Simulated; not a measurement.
A geometry relaxed with B3LYP-D3(BJ)/def2-TZVP, charge 0, multiplicity 1:

```xyz
17

C      0.2827    -0.1252     1.5019
C      0.0000     0.0000     0.0000
C     -0.9499    -1.1219    -0.4366
C     -0.6489     1.3595    -0.2863
C      1.3160    -0.1124    -0.7790
H      0.9585     0.6636     1.8404
H      0.7462    -1.0868     1.7344
H     -0.6399    -0.0485     2.0819
H     -0.5114    -2.1037    -0.2435
H     -1.1686    -1.0563    -1.5050
H     -1.8975    -1.0653     0.1041
H     -0.8615     1.4755    -1.3517
H      0.0080     2.1785     0.0158
H     -1.5905     1.4664     0.2574
H      1.8005    -1.0738    -0.5928
H      2.0128     0.6767    -0.4868
H      1.1433    -0.0264    -1.8543
```

Q: Write the SMILES and the bond lengths and angles.

A: `CC(C)(C)C`
Bonded distances (Å): C1–C2 1.533, C1–H6 1.092, C1–H7 1.092, C1–H8 1.092, C2–C3 1.533, C2–C4 1.533, C2–C5 1.533, C3–H9 1.092, C3–H10 1.092, C3–H11 1.092, C4–H12 1.092, C4–H13 1.092, C4–H14 1.092, C5–H15 1.092, C5–H16 1.092, C5–H17 1.092. Angles (°): C2–C1–H6 111.0, C2–C1–H7 111.0, C2–C1–H8 111.0, H6–C1–H7 107.9, H6–C1–H8 107.9, H7–C1–H8 107.9, C1–C2–C3 109.5, C1–C2–C4 109.5, C1–C2–C5 109.5, C3–C2–C4 109.5, C3–C2–C5 109.5, C4–C2–C5 109.5, C2–C3–H9 111.0, C2–C3–H10 111.0, C2–C3–H11 111.0, H9–C3–H10 107.9, H9–C3–H11 107.9, H10–C3–H11 107.9, C2–C4–H12 111.0, C2–C4–H13 111.0, C2–C4–H14 111.0, H12–C4–H13 107.9, H12–C4–H14 107.9, H13–C4–H14 107.9, C2–C5–H15 111.0, C2–C5–H16 111.0, C2–C5–H17 111.0, H15–C5–H16 107.9, H15–C5–H17 107.9, H16–C5–H17 107.9.
